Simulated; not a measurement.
Species: the astatine anion At-. Configuration: [Rn]. Method: scalar-relativistic Kohn-Sham, PBEsol, spin-polarised, spherical densities, finite nucleus; Fermi nuclear charge, rms radius 5.5391 fm; Watson sphere of charge +1 and radius 3.74 bohr; computed with a radial shooting solver on a logarithmic mesh with Libxc functionals.

Local quantities along the radius. ELF = 1/(1 + alpha^2) is the electron localisation function; alpha = (tau - tau_W)/tau_unif compares the Pauli kinetic energy density with that of the uniform gas (summed over spins). tau is taken from the large components.

```
   r/bohr * ELF (the largest magnitude, 1, reaches the edge; | marks zero)
 0.000689 |                                                      *
0.0008021 |                                                      *
0.0009338 |                                                      *
 0.001096 |                                                      *
 0.001276 |                                                      *
 0.001485 |                                                      *
 0.001729 |                                                      *
 0.002013 |                                                      *
 0.002343 |                                                      *
 0.002728 |                                                      *
 0.003201 |                                                      *
 0.003727 |                                                      *
 0.004339 |                                                      *
 0.005051 |                                                      *
  0.00588 |                                                     *
 0.006845 |                                                     *
 0.007969 |                                                    *
 0.009352 |                                                   *
  0.01089 |                                               *
  0.01267 |                                         *
  0.01475 |                                *
  0.01718 |                        *
     0.02 |                  *
  0.02328 |                  *
  0.02732 |                      *
   0.0318 |                             *
  0.03702 |                                    *
   0.0431 |                                        *
  0.05018 |                                       *
  0.05841 |                                  *
    0.068 |                         *
   0.0798 |                   *
   0.0929 |                    *
   0.1082 |                            *
   0.1259 |                                    *
   0.1466 |                                      *
   0.1706 |                                *
   0.1986 |                    *
   0.2331 |               *
   0.2714 |                       *
   0.3159 |                                   *
   0.3678 |                                       *
   0.4282 |                                   *
   0.4985 |                         *
   0.5803 |                 *
    0.681 |                    *
   0.7928 |                              *
   0.9229 |                                    *
    1.074 |                                 *
    1.251 |                         *
    1.456 |                   *
    1.695 |                    *
    1.989 |                           *
    2.316 |                                   *
    2.696 |                                       *
    3.139 |                                       *
    3.654 |                                   *
    4.254 |                          *
    4.952 |               *
    5.811 |     *
    6.765 | *
    7.876 *
    9.169 *
```

On this mesh the ELF has minima near r = 0.023, 0.080, 0.23, 0.58, 1.5 bohr, which separate the shells, and maxima near 0.043 (0.74), 0.15 (0.71), 0.37 (0.72), 0.92 (0.66), 2.7 (0.73).

Cost: the run behind this took 0.5 s (wall time) on one thread (processor not recorded).
